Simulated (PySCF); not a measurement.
**Distorted geometries of [Tb(MeCOO)]2+**

[Tb(MeCOO)]2+ (singlet in the valence; each metal's 4f electrons, 8 of them, lie in its core potential, out of spins and levels). PySCF 2.14.0, RKS PBE, Tb lcecp-1-SVP with ECP54, O def2-SVP, C def2-SVP, H def2-SVP; non-relativistic Hamiltonian with scalar-relativistic core potentials where named; density fitting; no spin-orbit coupling. Relaxed geometry:

```xyz
8

Tb    0.0186    0.0000   -0.4857
O     1.0919    0.0000    1.3363
O    -1.1051    0.0000    1.3123
C    -0.0171    0.0000    2.0585
C    -0.0308    0.0000    3.5140
H    -1.0601    0.0000    3.9157
H     0.5512   -0.8793    3.8835
H     0.5512    0.8793    3.8835
```

Order these distorted geometries by energy above the relaxed one, lowest first.
A.
```xyz
8

Tb   -0.0370    0.0450   -0.4172
O     1.1609    0.0713    1.3749
O    -1.0935    0.0327    1.3295
C     0.0454    0.0750    2.0859
C    -0.1628   -0.0732    3.5010
H    -1.1028   -0.0179    3.8905
H     0.5145   -0.9538    3.7852
H     0.6751    0.8209    3.8683
```
B.
```xyz
8

Tb   -0.0156   -0.0003   -0.4845
O     1.1404    0.0150    1.2704
O    -1.0135    0.0140    1.2662
C    -0.1735    0.0882    2.1196
C    -0.0012   -0.0321    3.4743
H    -1.0429   -0.0753    3.9456
H     0.6158   -0.9131    3.8650
H     0.4904    0.9035    3.9615
```
C.
```xyz
8

Tb    0.0113    0.1180   -0.4023
O     0.9674   -0.0058    1.2072
O    -1.0507    0.0521    1.4200
C    -0.1440   -0.0034    2.1354
C    -0.0477   -0.0382    3.5300
H    -1.0240   -0.0257    3.8533
H     0.7029   -0.9878    3.9115
H     0.5846    0.8908    3.7631
```

A (0.78 eV), B (1.54 eV), C (1.84 eV).

Which forces (eV/Å) act in the one that lies 0.78 eV up?


```
Tb   0.38 -0.01 -0.74
O   -1.10  0.29  0.61
O    0.65  0.48  0.07
C   -1.53 -1.23 -0.67
C    7.84  1.68 -0.50
H   -3.30  0.19  1.24
H   -0.75  0.46  0.18
H   -2.19 -1.86 -0.19
```
Forces carry noise of the integration grid, about 0.01 to 0.03 eV/Å.

An lcecp potential fixes the number of 4f electrons, so in runs with it no electron can move into or out of that shell.

Cost: 4 timed runs behind this (inputs of 8 atoms) needed 7.2 to 38 s of wall time each, on 2 threads of Arm Neoverse V1. The hosts were shared with other jobs.
